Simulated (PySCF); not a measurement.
Input of a run (PBE0-D3(BJ)/def2-SVP geometry optimisation, gas phase (PySCF 2.14.0)), started from GFN2-xTB:
```
{"job": {"xc": "PBE0", "basis": "def2-SVP", "d3": "d3bj", "grid": 1, "kind": "geom"}, "charge": -1, "multiplicity": 1}
Cl    -2.071741     1.239146    -0.039622
B     -1.302826    -0.305995    -0.030732
C      0.185536    -0.531714    -0.002153
C      1.236242     0.338327     0.024405
Se     1.268275     2.168785     0.036239
H     -2.042491    -1.232535    -0.050907
H      0.496134    -1.579132    -0.002476
H      2.239928    -0.087469     0.040682
```

Output (energies in Eh, forces in Eh/bohr):
```
step   0  E = -2963.62158616  max force = 0.026353
step   1  E = -2963.62543257  max force = 0.008715
step   2  E = -2963.62486819  max force = 0.006174
step   3  E = -2963.62558591  max force = 0.006280
step   4  E = -2963.62576119  max force = 0.002311
step   5  E = -2963.62576724  max force = 0.001694
step   6  E = -2963.62579603  max force = 0.000427
step   7  E = -2963.62579655  max force = 0.000037
optimisation converged
```

Q: Summarise the run.

A: The energy falls by 2.6 kcal/mol over 8 energy and gradient evaluations, the largest force component goes from 0.0264 to 3.7e-05 Eh/bohr, and the atoms move by 0.062 Å rms after alignment. The bond that changes most is Cl1–B2 (ends: chlorine bonded to B; three-coordinate boron), which lengthens by 0.070 Å. Bonds longer at the end by more than 0.005 Å: 5 of 7; shorter: 2. Among the angles that change most is C3–C4–H8, from 117.4° to 114.0°. The energy rose by more than 1e-6 Eh at step 2. The first step brought 91 % of the lowering.

Q: What are the final bond lengths?

A: Cl1–B2 1.796 Å, B2–C3 1.494 Å, C3=C4 1.396 Å, C4–Se5 1.824 Å, B2–H6 1.220 Å, C3–H7 1.103 Å, C4–H8 1.104 Å. Numbering counts from 1 in the input's order; the species is `ClB/C=C\[Se-]`.

The run used 107 basis functions and 57 SCF cycles in all. The run took 24 s of wall time on one thread, Intel Xeon Platinum 8375C at 2.90 GHz (x86_64), shared host, and the process peaked at 0.61 GiB of memory.

No PBE0-D3(BJ)/def2-SVP frequencies stand behind this structure, so it isn't proved a minimum. The geometry's basis has no diffuse functions, a weakness for an anion.

Conformer computed: `[Cl:1][BH:2]/[CH:3]=[CH:4]\[Se-:5]`: Cl1–B2–C3–C4 0°.

One conformer stands for the species.
